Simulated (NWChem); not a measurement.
System: AlH2SClF2; SMILES of its parts S.[F][Al]([F])[Cl]

NWChem input:

```
start job
memory heap 200 mb stack 900 mb global 1100 mb
geometry units angstroms noautoz
  Al     0.604294     0.266181    -0.013159
  F      1.423875     0.089022    -1.442657
  F      1.427962    -0.118641     1.375399
  Cl    -0.892808     1.755272     0.128334
  S     -0.830504    -1.780090    -0.192915
  H      0.123030    -2.706723     0.043727
  H     -1.304638    -1.811989     1.070227
end
basis spherical
  * library 6-31g*
end
dft
  xc r2scan
  iterations 150
  mulliken
end
task dft energy
```

The geometry was optimised at B3LYP/6-31G* (spherical d).

Question: Give the results of this calculation. (r2SCAN/6-31G* (spherical d).) Quantities: energy (Ha); highest occupied level (eV); orbital gap (eV); dipole (D).

Answer: 
```json
{
 "energy (Ha)": "-1301.72",
 "highest occupied level (eV)": "-7.87",
 "orbital gap (eV)": "6.16",
 "dipole (D)": "5.11"
}
```
